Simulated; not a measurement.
Program: an electronic-structure code.

Input:

```yaml
crystal:
  periodic: [false, false, false]
  atoms:
    - { symbol: Si, position_ang: [-1.05181, -1.078944, 1.668897] }
    - { symbol: Ge, position_ang: [0.232943, 0.504823, 0.372991] }
    - { symbol: Si, position_ang: [1.957562, -0.549285, -0.950966] }
    - { symbol: C, position_ang: [-0.99589, 1.491694, -0.838512] }
    - { symbol: Cl, position_ang: [-1.791332, 0.348273, -1.982548] }
    - { symbol: H, position_ang: [-2.251976, -0.413149, 2.231434] }
    - { symbol: H, position_ang: [-1.475234, -2.218511, 0.82384] }
    - { symbol: H, position_ang: [-0.218956, -1.591741, 2.784445] }
    - { symbol: H, position_ang: [0.86431, 1.555227, 1.310268] }
    - { symbol: H, position_ang: [3.046174, -1.016152, -0.057647] }
    - { symbol: H, position_ang: [1.409707, -1.711445, -1.686681] }
    - { symbol: H, position_ang: [2.515203, 0.425772, -1.919688] }
    - { symbol: H, position_ang: [-0.467347, 2.228173, -1.43804] }
    - { symbol: H, position_ang: [-1.786355, 1.996165, -0.289092] }
basis:
  gaussian: { orbitals: def2-SVP }
hamiltonian:
  xc: hf
neb:
  order_check: false
  images: 0
  f_tol: 0.05
  max_iterations: 8
  climbing: true
  final_atoms:
    - { symbol: Si, position_ang: [-1.02707735, -1.10788455, 1.66471806] }
    - { symbol: Ge, position_ang: [0.28847539, 0.46392341, 0.38586244] }
    - { symbol: Si, position_ang: [1.8567324, -0.61881203, -1.09983779] }
    - { symbol: C, position_ang: [-0.93457077, 1.60501611, -0.6878485] }
    - { symbol: Cl, position_ang: [-1.88277295, 0.58960322, -1.83697383] }
    - { symbol: H, position_ang: [-1.56703751, -2.16945162, 0.78464069] }
    - { symbol: H, position_ang: [-0.17275393, -1.73465523, 2.70390829] }
    - { symbol: H, position_ang: [-2.15097628, -0.40219865, 2.32837991] }
    - { symbol: H, position_ang: [1.04461689, 1.40890238, 1.34243307] }
    - { symbol: H, position_ang: [2.95302678, -1.22201259, -0.3027411] }
    - { symbol: H, position_ang: [1.18520326, -1.68614298, -1.87588515] }
    - { symbol: H, position_ang: [2.43420684, 0.37738563, -2.03498562] }
    - { symbol: H, position_ang: [-0.39027959, 2.33518025, -1.28095666] }
    - { symbol: H, position_ang: [-1.64979419, 2.13204663, -0.06201281] }
  initial_path:
    images:
      - { positions_ang: [[-1.05181, -1.078944, 1.668897], [0.232943, 0.504823, 0.372991], [1.957562, -0.549285, -0.950966], [-0.99589, 1.491694, -0.838512], [-1.791332, 0.348273, -1.982548], [-2.251976, -0.413149, 2.231434], [-1.475234, -2.218511, 0.82384], [-0.218956, -1.591741, 2.784445], [0.86431, 1.555227, 1.310268], [3.046174, -1.016152, -0.057647], [1.409707, -1.711445, -1.686681], [2.515203, 0.425772, -1.919688], [-0.467347, 2.228173, -1.43804], [-1.786355, 1.996165, -0.289092]] }
      - { positions_ang: [[-0.96385945, -1.07557227, 1.65237276], [0.24579247, 0.50363219, 0.36615933], [1.82764848, -0.5859268, -0.99168006], [-0.94449691, 1.53022427, -0.77998164], [-1.84209137, 0.42090353, -1.89837585], [-2.17984471, -0.94258858, 1.5285678], [-0.75083001, -2.23020104, 1.2997797], [-0.7334879, -1.042316, 2.83422859], [0.9675438, 1.50625764, 1.32595656], [2.85485427, -1.21822518, -0.1178136], [1.18591014, -1.61664448, -1.78581198], [2.51113006, 0.38601203, -1.86697729], [-0.45352627, 2.27779292, -1.38210401], [-1.73774361, 2.05755177, -0.15561931]] }
      - { positions_ang: [[-0.8759089, -1.07220053, 1.63584851], [0.25864195, 0.50244139, 0.35932766], [1.69773497, -0.62256861, -1.03239412], [-0.89310382, 1.56875454, -0.72145128], [-1.89285074, 0.49353406, -1.81420369], [-2.10771342, -1.47202815, 0.82570161], [-0.02642602, -2.24189108, 1.7757194], [-1.2480198, -0.49289101, 2.88401218], [1.07077761, 1.45728827, 1.34164512], [2.66353454, -1.42029837, -0.1779802], [0.96211328, -1.52184395, -1.88494296], [2.50705711, 0.34625206, -1.81426658], [-0.43970553, 2.32741283, -1.32616802], [-1.68913223, 2.11893855, -0.02214663]] }
      - { positions_ang: [[-0.95149312, -1.09004254, 1.65028329], [0.27355867, 0.4831824, 0.37259505], [1.77723369, -0.62069032, -1.06611595], [-0.9138373, 1.58688532, -0.70464989], [-1.88781185, 0.54156864, -1.82558876], [-1.83737546, -1.82073989, 0.80517115], [-0.09958998, -1.98827315, 2.23981384], [-1.69949804, -0.44754483, 2.60619604], [1.05769725, 1.43309533, 1.34203909], [2.80828066, -1.32115548, -0.24036065], [1.07365827, -1.60399347, -1.88041405], [2.47063198, 0.36181885, -1.9246261], [-0.41499256, 2.33129654, -1.30356234], [-1.66946321, 2.12549259, -0.04207972]] }
      - { positions_ang: [[-1.02707735, -1.10788455, 1.66471806], [0.28847539, 0.46392341, 0.38586244], [1.8567324, -0.61881203, -1.09983779], [-0.93457077, 1.60501611, -0.6878485], [-1.88277295, 0.58960322, -1.83697383], [-1.56703751, -2.16945162, 0.78464069], [-0.17275393, -1.73465523, 2.70390829], [-2.15097628, -0.40219865, 2.32837991], [1.04461689, 1.40890238, 1.34243307], [2.95302678, -1.22201259, -0.3027411], [1.18520326, -1.68614298, -1.87588515], [2.43420684, 0.37738563, -2.03498562], [-0.39027959, 2.33518025, -1.28095666], [-1.64979419, 2.13204663, -0.06201281]] }
```

Command:

```bash
$ dft run input.yaml --threads 2 --pin off --max-ram 3072MiB --backend cpu --events-out ev --progress --plain --runs-dir out
```

What does the program answer?

The program refused the input.

```
Error: 2 input errors — fix all and re-run
  1. invalid value for `neb.images`: must be ≥ 1; got 0
  2. invalid value for `neb.initial_path`: its number of entries is 5 where neb.images is 0 — a listed band holds both endpoints and every movable image in path order, neb.images + 2 = 2 entries, and is never re-spaced: set neb.images to 3, or list 2 entries
```

The run behind this (14 atoms in its input) lasted 0.02 s of wall time on 2 threads of Arm Neoverse V2. The host was shared, and the program was a development build.
